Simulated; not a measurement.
C$_{2}$H$_{6}$F$_{4}$MoO$_{2}$ (`C[O][Mo]([F])([F])([F])([F])[O]C`). Total charge 0; spin multiplicity 1. Correlated methods include outer-core shells of Mo, which these sets cover unevenly. Mo: def2 effective core potential.

Cartesian coordinates in Å:
```
C -2.538 0.362 1.237
O -1.359 -0.045 0.608
Mo 0.258 0.559 0.062
F 1.847 1.403 -0.414
F -0.175 2.196 0.835
F -0.459 1.191 -1.528
F 1.058 0.105 1.674
O 0.898 -0.937 -0.731
C 2.030 -1.457 -1.363
H -2.726 -0.290 2.093
H -3.364 0.286 0.527
H -2.424 1.398 1.570
H 1.741 -1.850 -2.340
H 2.769 -0.659 -1.481
H 2.442 -2.261 -0.749
```

Problem. Give the diagnostics of a CCSD(T)/def2-TZVPP run (frozen core, the Gaussian-basis code of the program). (Best estimate.)

Solution. The calculation gave: T1 = 0.0237, largest single amplitude 0.079, largest double 0.026, (T) share of the correlation energy 4.6 %, 13 CCSD cycles. The RHF solution is stable towards an unrestricted one. T1 lies over the customary mark of 0.02 for closed shells; compounds of d metals often pass it without a breakdown.
